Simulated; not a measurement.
Harmonic frequencies (cm⁻¹) at PBE0-D4/def2-TZVP from the program: 186, 503, 522, 764, 800, 913, 984, 1038, 1064, 1138, 1166, 1204, 1225, 1356, 1447, 1520, 1951, 3097, 3114, 3155, 3176.

Q: Which molecule is it?
A. `C=COC=O`
B. `[CH3][Al]1[BH][NH]1`
C. `O=C1CCO1`
D. `ClC1(Br)C[SiH2]1`

A: C.

Wall-clock times of runs on species here: PBE0-D4/def2-TZVP vibrational analysis (4 runs), 71 s to 2.3 min each. They ran on 2 to 4 threads of various Arm Neoverse and Intel Xeon processors. Shared hosts; development build.
